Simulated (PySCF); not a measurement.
PBE on At (astatine, neutral), [Xe] 4f14 5d10 6s2 6p4 6d1, one real determinant (an excited configuration). All numbers are calculated (PySCF 2.14, scalar relativity through the core potential, in aug-cc-pVTZ-PP with ECP60MDF).

```
cycle= 1 E= -262.199296042769  delta_E= -0.00938  |g|= 0.0147  |ddm|= 0.512
cycle= 2 E= -262.199406212143  delta_E= -0.00011  |g|= 0.0121  |ddm|= 0.0797
cycle= 3 E= -262.19946954992  delta_E= -6.33e-05  |g|= 0.00102  |ddm|= 0.0296
cycle= 4 E= -262.1994700097  delta_E= -4.6e-07  |g|= 0.000119  |ddm|= 0.00246
cycle= 5 E= -262.199470023075  delta_E= -1.34e-08  |g|= 7.82e-06  |ddm|= 0.000413
cycle= 6 E= -262.199470023124  delta_E= -4.92e-11  |g|= 1.56e-06  |ddm|= 3.15e-05
converged SCF energy = -262.199470023124  <S^2> = 3.7528762  2S+1 = 4.0014378
```

Highest occupied orbital energy: 0.076 eV; ⟨L²⟩ = 8.02; populations by l: s 4.00, p 10.00, d 11.00, f 0.00.

(1) Can this result be used?

Results:

(1) Not for this state. The calculation finished and met its thresholds. ⟨L²⟩ = 8.02 against 12 for a pure F term, so this real determinant mixes terms. Energies and moments cover only the electrons outside the core potential. Spin-orbit coupling is strong in this species (close to jj coupling), so the high-spin LS determinant is a model state, not a physical level. The outer electron is Rydberg-like, and this basis confines it to a smaller radius and binds it less than a complete one would. At PBE the highest occupied level has a positive energy, so only the finite basis holds that electron; for this excited configuration the basis is too tight for the outer shell.
